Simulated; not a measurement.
Results of a calculation; reference values are marked as such.
Species: Db4+. Configuration: [Hg] 5f14 6p5.75 6d1 7d0.25 (fractional occupations, a model configuration).

Level of theory: Dirac Kohn-Sham, BP86, spin-unpolarised, spherical densities, point nucleus; open shells fill j = l - 1/2 first (a radial shooting solver on a logarithmic mesh with Libxc functionals).

Energy parts (hartree):
part                        energy
total                  -39793.1411
kinetic                 53909.3318
electron-nucleus      -107408.2374
Hartree                 14326.6223
exchange-correlation     -620.8578

Orbitals (lengths in bohr, moments of r in powers of bohr; <r^-3> diverges for s and p1/2; r(max) is where P^2 peaks):
| orbital | occ. | eigenvalue (hartree) | <r^-3> | r(max) | <r^2> |
|---|---|---|---|---|---|
| 1s1/2 | 2 | -5948.681 | - | 0.006165 | 0.0001742 |
| 2s1/2 | 2 | -1173.256 | - | 0.03894 | 0.002509 |
| 2p1/2 | 2 | -1134.787 | - | 0.02651 | 0.001671 |
| 2p3/2 | 4 | -855.6445 | 57770 | 0.03734 | 0.002825 |
| 3s1/2 | 2 | -309.2569 | - | 0.1112 | 0.01643 |
| 3p1/2 | 2 | -292.0298 | - | 0.1021 | 0.01456 |
| 3p3/2 | 4 | -225.5118 | 15220 | 0.1232 | 0.02056 |
| 3d3/2 | 4 | -200.2383 | 2743 | 0.09370 | 0.01516 |
| 3d5/2 | 6 | -188.0433 | 1928 | 0.09904 | 0.01671 |
| 4s1/2 | 2 | -85.89326 | - | 0.2464 | 0.07441 |
| 4p1/2 | 2 | -77.89485 | - | 0.2416 | 0.07311 |
| 4p3/2 | 4 | -59.44719 | 4315 | 0.2809 | 0.09803 |
| 4d3/2 | 4 | -47.40565 | 751.0 | 0.2672 | 0.09433 |
| 4d5/2 | 6 | -44.24976 | 510.8 | 0.2777 | 0.1017 |
| 4f5/2 | 6 | -28.39426 | 135.5 | 0.2295 | 0.08962 |
| 4f7/2 | 8 | -27.49310 | 124.3 | 0.2340 | 0.09292 |
| 5s1/2 | 2 | -21.74793 | - | 0.4964 | 0.2969 |
| 5p1/2 | 2 | -18.36905 | - | 0.5048 | 0.3137 |
| 5p3/2 | 4 | -13.38234 | 1157 | 0.5815 | 0.4206 |
| 5d3/2 | 4 | -8.58422 | 176.4 | 0.6089 | 0.4943 |
| 5d5/2 | 6 | -7.86068 | 117.2 | 0.6320 | 0.5360 |
| 6s1/2 | 2 | -4.60368 | - | 1.021 | 1.363 |
| 6p1/2 | 2 | -3.53041 | - | 1.093 | 1.631 |
| 6p3/2 | 3.75 | -2.66318 | 189.2 | 1.299 | 2.332 |
| 5f5/2 | 6 | -2.44308 | 19.46 | 0.7157 | 0.9195 |
| 5f7/2 | 8 | -2.31947 | 17.35 | 0.7307 | 0.9724 |
| 6d3/2 | 1 | -1.49068 | 17.89 | 1.623 | 4.003 |
| 7s1/2 | 0 | -1.42147 | - | 2.299 | 6.860 |
| 6d5/2 | 0 | -1.41863 | 11.65 | 1.701 | 4.374 |
| 7p1/2 | 0 | -1.14808 | - | 2.597 | 8.916 |
| 7p3/2 | 0 | -0.98858 | 37.13 | 3.057 | 11.94 |
| 7d3/2 | 0.25 | -0.68538 | 4.002 | 4.122 | 20.32 |
| 7d5/2 | 0 | -0.66879 | 2.761 | 4.245 | 21.37 |

The highest occupied level is 7d3/2 at -18.650 eV. The configuration is held as typed, so some empty levels lie below it. Summed over all electrons, <r^2> = 48.49 bohr^2, which gives a Langevin (diamagnetic) susceptibility term of -38.4 x 10^-6 cm^3/mol.

Cost: the run behind this took 0.2 s of wall time on one thread (processor not recorded).
